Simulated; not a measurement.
Input:

Input:
```yaml
crystal:
  periodic: [false, false, false]
  atoms:
    - {symbol: B, position_ang: [-0.91474652, -0.10148148, -0.02466265]}
    - {symbol: N, position_ang: [0.52235394, -0.06411667, 0.01039311]}
    - {symbol: H, position_ang: [-1.26973164, 1.09815991, 0.00322334]}
    - {symbol: H, position_ang: [1.12003754, 0.76684294, 0.04962353]}
    - {symbol: H, position_ang: [1.06694913, -0.90877879, -0.00228534]}
basis:
  gaussian:
    orbitals: def2-TZVPD
hamiltonian:
  xc: {name: PBE-QIDH}
total_charge: -1
magnetization: {spin_polarized: false}
correlation: {electrons: outside_noble_gas}
```

What final total energy does it print?

-81.25795 Eh (PBE-QIDH/def2-TZVPD). The basis has 101 functions.
